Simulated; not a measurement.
Results of a calculation; reference values are marked as such.
Exchange energies: the exact (Fock) value of the Kohn-Sham orbitals and density-functional approximations, in hartree. Species: B2+ [He] 2s1; B4+ 1s1; Ca2+ [Ar]; Po+ [Hg] 6p3; N6+ 1s1. Code: a radial shooting solver on a logarithmic mesh with Libxc functionals. Model: non-relativistic Kohn-Sham, PBE, spin-polarised, spherical densities, point nucleus. Every spin shell is full or empty, so the densities are truly spherical. Functionals are evaluated on that one density, not self-consistently.

functional       B2+       B4+      Ca2+       Po+       N6+
exact       -3.21950  -1.55628  -34.9360  -372.978  -2.18125
LDA          -2.7897   -1.3355   -32.337   -359.01   -1.8715
PBE          -3.1793   -1.5250   -34.737   -371.61   -2.1369
revPBE       -3.2223   -1.5478   -34.862   -371.91   -2.1688
RPBE         -3.2317   -1.5513   -34.905   -372.03   -2.1736
PW86         -3.2354   -1.5522   -35.059   -371.36   -2.1749
WC           -3.1136   -1.4945   -34.416   -370.61   -2.0942
EV93         -3.3640   -1.6156   -35.225   -370.92   -2.2636
APBE         -3.2299   -1.5490   -35.111   -373.76   -2.1704
revTPSS      -3.2278   -1.5568   -34.735   -369.54   -2.1818
r2SCAN       -3.2163   -1.5570   -34.938   -372.21   -2.1819
MS2          -3.2346   -1.5572   -34.931   -370.40   -2.1821
Tao-Mo       -3.2362   -1.5572   -34.842   -369.78   -2.1822

Timing: 5 timed runs behind this needed 0.05 to 0.31 s of wall time each (median 0.08 s), on one thread (processor not recorded).
